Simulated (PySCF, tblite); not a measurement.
Isomers of C4H11NSSi2, one GFN2-xTB conformer each. Single-point energies are computed at PBE0/pcSseg-1 (PySCF, gas phase, no added dispersion term), electronic only.

```csv
SMILES,GFN2-xTB relative energy (kcal/mol)
C#C[Si@@H](CC)S[SiH2]N,0.0
CSC1=C[Si@@H](N)[Si@@H]1C,36.5
N#C[SiH2][SiH2]CCCS,37.4
```

Conformers: `[CH:1]#[C:2][Si@@H:3]([CH2:4][CH3:5])[S:6][SiH2:7][NH2:8]` with C2–Si3–C4–C5 -60°, C2–Si3–S6–Si7 59°, Si3–S6–Si7–N8 62°, S6–Si7–N8–H -177° and 44°; `[CH3:1][S:2][C:3]1=[CH:4][Si@@H:5]([NH2:6])[Si@@H:7]1[CH3:8]` with C1–S2–C3–C4 179°, C4–Si5–N6–H -87° and 50°; `[N:1]#[C:2][SiH2:3][SiH2:4][CH2:5][CH2:6][CH2:7][SH:8]` with C2–Si3–Si4–C5 -57°, Si3–Si4–C5–C6 178°, Si4–C5–C6–C7 177°, C5–C6–C7–S8 -63°, C6–C7–S8–H -63°.

**Question.** What does PBE0/pcSseg-1 give for the same structures?

**Answer.** 
```tsv
SMILES	PBE0/pcSseg-1 E (Eh)	PBE0/pcSseg-1 (kcal/mol)	GFN2-xTB (kcal/mol)	point group
C#C[Si@@H](CC)S[SiH2]N	-1190.29755	0.0	0.0	C1
CSC1=C[Si@@H](N)[Si@@H]1C	-1190.27930	11.5	36.5	C1
N#C[SiH2][SiH2]CCCS	-1190.25791	24.9	37.4	C1
```

Both levels put the same isomer lowest; measured from each level's own lowest isomer, the values differ by up to 25.0 kcal/mol (CSC1=C[Si@@H](N)[Si@@H]1C: 36.5 against 11.5). As drawn, the lowest has a C≡C bond and an N–H bond, which the highest lacks; the highest has a C≡N group, an S–H bond and an Si–Si bond, which the lowest lacks.

**Question.** Which frontier levels, dipoles and rotational constants go with these structures?

**Answer.** 
| SMILES | HOMO (eV, PBE0/pcSseg-1) | LUMO (eV) | dipole (D) | A, B, C (MHz) |
| --- | --- | --- | --- | --- |
| C#C[Si@@H](CC)S[SiH2]N | -7.26 | -0.21 | 1.78 | 1796, 685.6, 587.6 |
| CSC1=C[Si@@H](N)[Si@@H]1C | -6.13 | -0.33 | 1.16 | 1857, 778.0, 608.7 |
| N#C[SiH2][SiH2]CCCS | -7.03 | -0.66 | 4.42 | 1941, 416.2, 388.4 |

**Question.** What happens when harmonic zero-point energies from GFN2-xTB frequencies are added?

**Answer.** 
```csv
SMILES,ZPE (kcal/mol),electronic (kcal/mol),with ZPE (kcal/mol)
C#C[Si@@H](CC)S[SiH2]N,85.8,0.0,0.0
CSC1=C[Si@@H](N)[Si@@H]1C,86.7,11.5,12.4
N#C[SiH2][SiH2]CCCS,83.1,24.9,22.2
```

The zero-point energies span 3.6 kcal/mol. The order is unchanged.

Wall-clock times with 19 atoms in the input: PBE0/pcSseg-1 NMR shielding in PySCF (3 runs), 60 s to 2.7 min each. They ran on one thread of Arm Neoverse N1 or Intel Xeon at 2.5 GHz. The hosts were shared with other jobs, which can slow a run.
